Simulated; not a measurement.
Cn I, configuration [Rn] 5f14 6d10 7s2 (a chosen configuration; the ground configuration is not known). Calculated with a radial shooting solver on a logarithmic mesh with Libxc functionals: Dirac Kohn-Sham, BLYP, spin-unpolarised, spherical densities, finite nucleus; Fermi nuclear charge, rms radius 6.07 fm (estimated from 0.836 A^(1/3) + 0.57 fm).

Unscreened Slater integrals over Kohn-Sham orbitals (hartree). Large and small components are both included. Empty in this configuration: 7p1/2.

F0(6d5/2,6d5/2): 0.49653
F2(6d5/2,6d5/2): 0.25776
F4(6d5/2,6d5/2): 0.17059
F0(6d5/2,7s1/2): 0.40983
G2(6d5/2,7s1/2): 0.15247
F0(6d5/2,6d3/2): 0.51852
F2(6d5/2,6d3/2): 0.26928
G2(6d5/2,6d3/2): 0.26752
G4(6d5/2,6d3/2): 0.17775
F0(6d5/2,6p3/2): 0.57943
F2(6d5/2,6p3/2): 0.28052
G1(6d5/2,6p3/2): 0.31945
G3(6d5/2,6p3/2): 0.19990
F0(6d5/2,7p1/2): 0.32871
G3(6d5/2,7p1/2): 0.071080
F0(7s1/2,7s1/2): 0.36485
F0(7s1/2,6d3/2): 0.42064
G2(7s1/2,6d3/2): 0.13449
F0(7s1/2,6p3/2): 0.44635
G1(7s1/2,6p3/2): 0.062511
F0(7s1/2,7p1/2): 0.30596
G1(7s1/2,7p1/2): 0.18951
F0(6d3/2,6d3/2): 0.54376
F2(6d3/2,6d3/2): 0.28529
F0(6d3/2,6p3/2): 0.61584
F2(6d3/2,6p3/2): 0.31167
G1(6d3/2,6p3/2): 0.37469
G3(6d3/2,6p3/2): 0.23429
F0(6d3/2,7p1/2): 0.33413
G1(6d3/2,7p1/2): 0.086039
F0(6p3/2,6p3/2): 0.73017
F2(6p3/2,6p3/2): 0.39950
F0(6p3/2,7p1/2): 0.34619
G2(6p3/2,7p1/2): 0.022234
F0(7p1/2,7p1/2): 0.26890

Cost: the run behind this needed 0.23 s on one thread (processor not recorded).
